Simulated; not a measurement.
Final energies of [WF4(OH)]+ ([OH][W+]([F])([F])([F])[F]) in kcal/mol relative to the state "singlet", each level at its own relaxed geometry (unnamed code in def2-TZVP with def2 ECPs; open shells unrestricted; singlets unrestricted at PBE, unrestricted at r2SCAN, unrestricted at B3LYP (VWN5), unrestricted at PBE0). These are local relaxations, not a global search.

The multiplicity alone is fixed; the levels may sit in different spatial states of the open shells.

The structure taken as zero, at PBE0/def2-TZVP with def2 ECPs:

```xyz
7

W     -0.1631    -0.3253    -0.0050
F      1.3833    -1.1675    -0.3260
F     -0.7409    -0.1329     1.6780
F     -1.2180     0.1521    -1.3699
F     -0.9757    -1.9467    -0.0293
O      0.6401     1.2771     0.0192
H      1.0743     2.1431     0.0328
```
Charge +1, spin multiplicity 1.

```json
[
 {"state": "triplet", "ends at PBE0 as": "bonds of the start, five-coordinate with largest angles of 176° and 135°, trans F/O (C1)", "PBE": "84.4", "r2SCAN": "78.6", "B3LYP (VWN5)": "74.6", "PBE0": "74.4"},
 {"state": "singlet", "ends at PBE0 as": "bonds of the start, trigonal bipyramidal, trans F/O (C3v)", "PBE": "0.0", "r2SCAN": "0.0", "B3LYP (VWN5)": "0.0", "PBE0": "0.0"}
]
```

Spin–orbit coupling is left out, which matters for heavy atoms.
